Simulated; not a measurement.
Species: dichloro(dimethyl)silane, C$_{2}$H$_{6}$Cl$_{2}$Si, net charge 0, singlet state. SMILES: [Si](C)(Cl)(C)Cl
Structure (B3LYP-D3(BJ)/def2-TZVP minimum search):
```xyz
11

C      1.3854    -1.5039    -0.2127
Si    -0.0233    -0.3285     0.0601
C     -1.5720    -1.1285     0.6940
Cl     0.5752     1.1190     1.4129
Cl    -0.4522     0.6172    -1.7303
H      1.1060    -2.2652    -0.9436
H      2.2631    -0.9743    -0.5841
H      1.6508    -1.9991     0.7234
H     -2.3596    -0.3877     0.8331
H     -1.9258    -1.8805    -0.0142
H     -1.3809    -1.6143     1.6529
```
Charge 0, spin multiplicity 1.

Property: vertical triplet-singlet gap (E(triplet) - E(singlet); each state is the SCF solution reached for its spin; for the triplet the Hartree-Fock reference is unstable and T1 is 0.049), in eV. Cores are frozen in the correlated levels unless marked. Open shells are spin-unrestricted. No spin-orbit coupling. Non-relativistic.  The program attaches cautions to a run behind CCSD/aug-cc-pV(D+d)Z: other roots. The program attaches cautions to a run behind CCSD(T)/aug-cc-pV(D+d)Z: other roots.

| level | program | vertical triplet-singlet gap (eV) |
|---|---|---|
| HF/aug-cc-pV(T+d)Z | unnamed code | 7.90 |
| SVWN5/def2-TZVPD | unnamed code | 6.70 |
| PBE/def2-TZVPD | unnamed code | 6.68 |
| r2SCAN/def2-TZVPD | unnamed code | 7.19 |
| B3LYP/def2-TZVPD | unnamed code | 7.25 |
| PBE0/def2-TZVPD | unnamed code | 7.41 |
| BHLYP/def2-TZVPD | unnamed code | 7.98 |
| CAM-B3LYP/def2-TZVPD | unnamed code | 7.83 |
| wB97M-V/def2-TZVPD | unnamed code | 7.98 |
| wB97X-V/def2-TZVPD | unnamed code | 8.18 |
| B2PLYP/def2-TZVPD | unnamed code | 7.80 |
| RI-MP2/aug-cc-pV(T+d)Z | unnamed code | 8.53 |
| CCSD/aug-cc-pV(D+d)Z | unnamed code | 7.98 |
| CCSD(T)/aug-cc-pV(D+d)Z | unnamed code | 7.75 |
